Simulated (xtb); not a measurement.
FGe, charge +1, singlet, at a GFN2-xTB geometry (a state made from the parent by changing its charge), atoms displaced at random by about 0.06 Å a coordinate; xtb with GFN2-xTB.

A correct input:

Input for xtb:
```
$ xtb mol.xyz --gfn 2 --chrg 1 --uhf 0 --ohess --json

# file mol.xyz
2

F     -0.02835752    -0.02694497    -1.41632856
Ge    -0.01515969    -0.09149029     0.41089529
```

It converges to -6.21491 Eh.

Edit:
```diff
-$ xtb mol.xyz --gfn 2 --chrg 1 --uhf 0 --ohess --json
+$ xtb mol.xyz --gfn 3 --chrg 1 --uhf 0 --ohess --json
```

Q: What does the program do after this edit?

A: --gfn 3 names no method. The program accepts it and gives the same energy as the correct input, -6.21491 Eh, so here the slip does no harm.

Edit:
```diff
-$ xtb mol.xyz --gfn 2 --chrg 1 --uhf 0 --ohess --json
+$ xtb mol.xyz --gfn 2 --chrg 1 --uhf 0 --ohess --iterations 3 --json
```

Q: What happens when this is run?

A: --iterations 3 is too few SCF cycles. The run doesn't converge: `-1- scf: Self consistent charge iterator did not converge`.

Edit:
```diff
-$ xtb mol.xyz --gfn 2 --chrg 1 --uhf 0 --ohess --json
+$ xtb mol.xyz --gfn 2 --chrg 1 --uhf 0 --ohess --gnf2 --json
```

Q: Predict the outcome of the edited job.

A: An option is misspelt. The program ignores the option; the run is otherwise unchanged.
